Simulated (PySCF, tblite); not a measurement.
Isomers of C4H9OPS. Level: GFN2-xTB in tblite, geometry and Hessian alike; calculated harmonic values, unscaled, isolated species. This tight-binding method is rough: wavenumbers can miss measured ones by several per cent, in bad cases by 10 to 20. Modes of hydrogen on phosphorus can be 10 to 20 % off. One conformer each.

Electronic energies: PBE0/pcSseg-1 single points on the GFN2-xTB geometries (PySCF, gas phase).

```
           SMILES  electronic energy, lowest = 0 (kcal/mol)
    S=[PH]1CCOCC1                                       9.3
  CC(=O)P(C)(C)=S                                       0.0
  C=C[P@H](=O)CSC                                      30.7
CC(=O)C[P@H](C)=S                                       2.7
    O=[PH]1CCSCC1                                       6.1
```

Question: How do GFN2-xTB zero-point energies change the relative energies?

Answer: 
| SMILES | ZPE (kcal/mol) | of it from modes above 1550 cm⁻¹ | electronic (kcal/mol) | with ZPE, lowest = 0 (kcal/mol) | lowest mode (cm⁻¹) | rings |
| --- | --- | --- | --- | --- | --- | --- |
| CC(=O)P(C)(C)=S | 75.7 | 41.2 | 0.0 | 0.0 | 38 | 0 |
| CC(=O)C[P@H](C)=S | 75.7 | 40.0 | 2.7 | 2.7 | 41 | 0 |
| O=[PH]1CCSCC1 | 77.9 | 37.0 | 6.1 | 8.4 | 105 | 1 |
| S=[PH]1CCOCC1 | 78.4 | 36.6 | 9.3 | 12.1 | 103 | 1 |
| C=C[P@H](=O)CSC | 75.3 | 40.5 | 30.7 | 30.4 | 42 | 0 |

The zero-point energies span 3.1 kcal/mol, from `C=C[P@H](=O)CSC` to `S=[PH]1CCOCC1`. The order is unchanged.

Question: And how do the electronic energies of GFN2-xTB itself compare?

Answer: `CC(=O)P(C)(C)=S` 27.2; `CC(=O)C[P@H](C)=S` 24.2; `O=[PH]1CCSCC1` 0.0; `S=[PH]1CCOCC1` 17.4; `C=C[P@H](=O)CSC` 33.2 kcal/mol, lowest = 0. Against the energies above, taken from the same isomer `CC(=O)P(C)(C)=S`, the largest difference is 33.3 kcal/mol.

Question: What do entropy and thermal enthalpy add at 298.15 K and 1 bar (rigid rotor, harmonic oscillator, one conformer each)?

Answer: 
| SMILES | point group | symmetry number | S (cal/(mol K)) | H − H(0) (kcal/mol) | ZPE + H − H(0) − TS (kcal/mol) |
| --- | --- | --- | --- | --- | --- |
| CC(=O)P(C)(C)=S | C1 | 1 | 101.6 | 7.28 | 52.6 |
| CC(=O)C[P@H](C)=S | C1 | 1 | 98.5 | 6.72 | 53.0 |
| O=[PH]1CCSCC1 | Cs | 1 | 86.2 | 5.44 | 57.7 |
| S=[PH]1CCOCC1 | Cs | 1 | 86.1 | 5.34 | 58.1 |
| C=C[P@H](=O)CSC | C1 | 1 | 98.6 | 6.80 | 52.7 |

Time and hardware: 5 of the runs behind this (PBE0/pcSseg-1 NMR shielding; inputs of 16 atoms) took 40 to 74 s of wall time each (median 72 s), on one thread (processor not recorded).
